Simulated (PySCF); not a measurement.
Hf(IV) with different ligands

Computed with PySCF 2.14.0, PBE0, def2-SVP on the ligands, density fitting, scalar-relativistic core potentials, no spin-orbit coupling, vacuum. The metal has def2-SVP with ECP60. Each complex is relaxed within the symmetry of a template of the same shape. Distances are means of the shortest metal–ligand contacts, charges and spins Mulliken's; removal energies are rigid, with the ligand's formal charge and no counterpoise, so too large; for an anion taken off a cation in vacuum most of it is the attraction of opposite charges, and multiply charged cations can part far more cheaply with an electron moved from ligand to metal. Ligands: NC cyanide bound by N.

```tsv
complex	point group	M–first ligand (Å)	charge on M (e)	HOMO–LUMO gap (eV)	removal of one first-named ligand (eV)	strongest infrared band, degenerate modes summed (cm⁻¹)	unstable modes (below −25 cm⁻¹)
[Hf(NH2)3]+	nearly C3v	1.983	1.19	5.58	18.40	666	0
[Hf(SH)3]+	C3v	2.370	0.97	3.65	15.39	–	not given
[Hf(CH3)3]+	C3	2.139	1.20	5.63	17.19	546	0
[Hf(OH)3]+	C3v	1.875	1.43	6.53	19.09	3935	0
[Hf(CN)3]+	C3v	2.115	1.66	5.19	15.48	2263	0
```

What does the calculation give for [Hf(NC)3]+?

point group: C3v, M–first ligand (Å): 1.985, charge on M (e): 1.61, HOMO–LUMO gap (eV): 4.38, removal of one first-named ligand (eV): 15.53, strongest infrared band, degenerate modes summed (cm⁻¹): 2023, unstable modes (below −25 cm⁻¹): 0.
```xyz
7

Hf    0.0000    0.0000    0.6762
N     1.8366    0.0000   -0.0771
C     2.9293    0.0000   -0.5809
N    -0.9183    1.5906   -0.0771
C    -1.4647    2.5369   -0.5809
N    -0.9183   -1.5906   -0.0771
C    -1.4647   -2.5369   -0.5809
```

Moved off a saddle point of the template and relaxed again: [Hf(NH2)3]+, [Hf(NC)3]+, [Hf(CH3)3]+, [Hf(CN)3]+. One start shape was tried for each, so a minimum needn't be the lowest isomer.

Run times: 23 timed runs behind this (inputs of 7 to 13 atoms) took 0.4 s to 3.6 min of wall time each (median 23 s), on 2 threads of various Arm Neoverse and Intel Xeon processors. The hosts were shared, so the times are rough.
